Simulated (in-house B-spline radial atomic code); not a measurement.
Ionising Fm⁸⁺ with different functionals

Computed with a radial B-spline atomic code at the basis-set limit: scalar-relativistic (spin-free X2C) Hamiltonian, Fermi nucleus of rms radius 5.88517 fm, spin-polarised at highest spin, spherical fractional occupations for the functionals, the average over the highest-spin determinants for Hartree-Fock. The ionisation energy is the difference of two self-consistent energies, [Rn] 5f6 → [Rn] 5f5, without Breit or QED terms; ε is the level of the shell that loses the electron (its least bound occupied spin orbital). There is no spin-orbit coupling in this Hamiltonian.

Hybrids are left out here: with spherical fractional occupations of an open shell their exact exchange keeps a self-interaction that integer-occupation calculations don't have.

```tsv
method	rung	ΔSCF (eV)	-ε(5f) (eV)
Hartree-Fock	Hartree-Fock	140.83	143.05
LDA VWN5	LDA	142.25	131.50
LDA PW92	LDA	142.24	131.48
LDA exchange-only	LDA	140.39	129.67
PBE	GGA	142.13	131.38
PBEsol	GGA	142.12	131.37
BLYP	GGA	141.74	130.99
RPBE	GGA	142.11	131.36
PW91	GGA	142.19	131.43
BP86	GGA	142.16	131.40
AM05	GGA	142.14	131.38
OLYP	GGA	143.02	132.23
TPSS	meta-GGA	142.14	131.40
SCAN	meta-GGA	?	?
r2SCAN	meta-GGA	?	?
revTPSS	meta-GGA	142.14	131.40
```

(1) What does SCAN give?

(2) What does r2SCAN give?

(3) How do they compare with the NIST value?

Answers

(1) ΔSCF 142.18 eV, and -ε(5f) = 131.49 eV.

(2) ΔSCF 142.81 eV, and -ε(5f) = 132.13 eV.

(3) NIST lists 136 eV ± 2.2 (tabulated theory, ground level to ground level). Errors run from +4.39 to +7.02 eV. The correlated functionals all miss on the same side by more than they spread, so the cause is common to them (spin-orbit coupling, Breit-QED terms, multiplet and fine-structure energies, or a listed next ion that isn't the cheapest removal here) and closeness doesn't rank the functionals. Hartree-Fock also lacks correlation.

Cost: 16 timed runs behind this took 0.31 to 0.53 s of wall time each (median 0.32 s), on one thread (processor not recorded).
